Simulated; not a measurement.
The nuclear charge of neutral lawrencium is varied continuously with 103 electrons held in [Rn] 5f14 7s2 7p1. Calculated with a radial shooting solver on a logarithmic mesh with Libxc functionals: scalar-relativistic Kohn-Sham, PBE, spin-unpolarised, spherical densities, finite nucleus; Fermi nuclear charge, rms radius 5.95 fm (estimated from 0.836 A^(1/3) + 0.57 fm). By the Hellmann-Feynman theorem dE/dZ = E(electron-nucleus)/Z, the electronic potential at the nucleus (averaged over a nucleus of fixed radius). The scalar-relativistic energy here is not variational (the density holds large components alone), so the two differ by a part that grows with Z.

Z      E (hartree)  E(electron-nucleus)/Z (hartree)  HOMO  e(HOMO) (eV)  <r> HOMO (bohr)
102.8  -37300.3889                         -940.494    7p        -1.028            5.667
103    -37491.9795                         -943.913    7p        -1.905            5.212
103.2  -37684.2813                         -947.339    7p        -2.878            4.879
103.4  -37877.2962                         -950.776    7p        -3.934            4.616
103.6  -38071.0265                         -954.222    7p        -5.064            4.400
103.8  -38265.4742                         -957.678    7p        -6.261            4.217
104    -38460.6418                         -961.145    7p        -7.521            4.058

The central difference of E at Z = 103 is -959.731 hartree, to compare with the third column; the second derivative is -17.8 hartree.

Run times: 7 timed runs behind this took 0.23 to 0.28 s of wall time each (median 0.25 s), on one thread (processor not recorded).
